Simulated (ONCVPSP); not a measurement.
# francium (Fr): excitation energies, all-electron against ONCV

```
Element                 : francium (Fr)
Generator               : ONCVPSP 4.0.1
Type                    : optimised norm-conserving Vanderbilt (ONCV)
Functional              : PBE
Relativity              : scalar-relativistic
Frozen core             : [Xe] 4f14 5d10 6s2
Valence charge          : 7
Reference configuration : 6p6 7s0.5 (charge +0.5)
Partial waves           : 7s: rc 3.60 bohr, ncon 4, nbas 7, qcut 1.9 1/bohr, 2 projectors, debl 3.9 Ha; 6p: rc 2.90 bohr, ncon 4, nbas 7, qcut 4.7 1/bohr, 2 projectors, debl 1.9 Ha; d scattering state at 0.33 Ha: rc 3.35 bohr, ncon 4, nbas 7, qcut 2.8 1/bohr, 2 projectors, debl 1 Ha
Local potential         : polynomial inside 1.85 bohr (lpopt 5, dvloc0 4 Ha)
Core correction         : Teter function, fcfact 5.25, rcfact 1.45
```

In the d channel the program set the typed energies aside and used 0.050, 1.050 Ha.

Energies are relative to the spin-unpolarised reference configuration 6p6 7s0.5; without spin polarisation the order of configurations can differ from experiment.

```csv
valence configuration,charge,ΔE all-electron (eV),error AE − PS (meV)
6p6 7s0 7p1,0,0.073,-1.1
6p6 6d1 7s0,0,0.392,-2.4
```

**Question.** What are ΔE and the potential's error for 6p6 7s0?

**Answer.** ΔE = 2.501 eV all-electron; the error (AE − PS) is -1.2 meV.

**Question.** What are ΔE and the potential's error for 6p6 7s1?

**Answer.** ΔE = -1.534 eV all-electron; the error (AE − PS) is +0.9 meV.

Levels in the configuration 6p6 7s0 7p1:

| level | all-electron (eV) | pseudo (eV) |
| --- | --- | --- |
| 6p | -13.641 | -13.619 |
| 7p | -1.273 | -1.273 |

The ONCVPSP run behind this took 6.7 s on one thread (processor not recorded).
